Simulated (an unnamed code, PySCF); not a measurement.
The unnamed code was given this input:
Unnamed-code input:
```yaml
crystal:
  periodic: [false, false, false]
  atoms:
    - {symbol: In, position_ang: [1.74099169, -0.01457952, -0.01075357]}
    - {symbol: In, position_ang: [-1.74099169, 0.01457952, 0.01075357]}
    - {symbol: F, position_ang: [0.01100929, 1.31810804, -0.00467725]}
    - {symbol: F, position_ang: [2.57153792, 0.70450355, 1.59715992]}
    - {symbol: F, position_ang: [2.53945477, -0.74730434, -1.62872896]}
    - {symbol: F, position_ang: [-0.01100929, -1.31810804, 0.00467725]}
    - {symbol: F, position_ang: [-2.55148641, -0.69320596, 1.63384055]}
    - {symbol: F, position_ang: [-2.55950628, 0.73600675, -1.60227151]}
basis:
  gaussian:
    orbitals: STO-3G
hamiltonian:
  xc: revpbe
accuracy: high
```

Problem. Write the same job for PySCF.

Solution. Several could match; the one computed here: 
```python
from pyscf import gto, scf, dft

mol = gto.M(
    atom='''
In    1.740992   -0.014580   -0.010754
In   -1.740992    0.014580    0.010754
F     0.011009    1.318108   -0.004677
F     2.571538    0.704504    1.597160
F     2.539455   -0.747304   -1.628729
F    -0.011009   -1.318108    0.004677
F    -2.551486   -0.693206    1.633841
F    -2.559506    0.736007   -1.602272
''',
    basis='sto-3g',
    charge=0,
    spin=0,
    verbose=4,
)

mf = dft.RKS(mol)
mf.xc = 'revpbe'
mf.grids.atom_grid = (99, 590)
mf.grids.prune = None
mf.kernel()
```

Both were run: the unnamed code gave -11959.396847 Eh and PySCF -11959.396817 Eh, 0.030 mEh apart.
